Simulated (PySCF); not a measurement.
These 2 structures share the formula CH5BCl3N. Computed with PySCF, PBE0-D3(BJ)/def2-SVP geometry optimisation, gas phase. Energies are electronic, without zero-point or thermal terms, for one conformer each. No frequencies were run at this level. Point groups hold within 0.08 Å.

Question: Order them by energy at this level, lowest first, and give relative energies in kJ/mol.
A. B(NH2Me)Cl3 (`CN->B(Cl)(Cl)Cl`)
B. `[NH3+][BH2-]C(Cl)(Cl)Cl`

Answer: A (0.0), B (385.0).

```json
{"SMILES": "CN->B(Cl)(Cl)Cl", "E (Eh)": "-1500.37520", "E rel (kJ/mol)": "0.0", "dipole (D)": "6.52", "point group": "Cs", "A, B, C (MHz)": "1724, 1483, 1323"}
{"SMILES": "[NH3+][BH2-]C(Cl)(Cl)Cl", "E (Eh)": "-1500.22855", "E rel (kJ/mol)": "385.0", "dipole (D)": "5.61", "point group": "Cs", "A, B, C (MHz)": "1919, 1492, 1340"}
```

Q: How do the relative energies change in single points at PBE0/pcSseg-1 (no added dispersion term) on the same geometries?

A: 
```tsv
SMILES	PBE0-D3(BJ)/def2-SVP (kJ/mol)	PBE0/pcSseg-1 (kJ/mol)	shift
CN->B(Cl)(Cl)Cl	0.0	0.0	0.0
[NH3+][BH2-]C(Cl)(Cl)Cl	385.0	366.0	-19.0
```

Each column counts from its own lowest isomer. The order is unchanged; the largest shift is 19.0 kJ/mol.

Wall-clock times with 11 atoms in the input: PBE0/pcSseg-1 NMR shielding (2 runs), 13 to 46 s each; PBE0-D3(BJ)/def2-SVP geometry optimisation (2 runs), 31 to 80 s each. They ran on one thread of AMD EPYC or Arm Neoverse V1. Each time covers all that its run computed. The hosts were shared, so the times are rough.
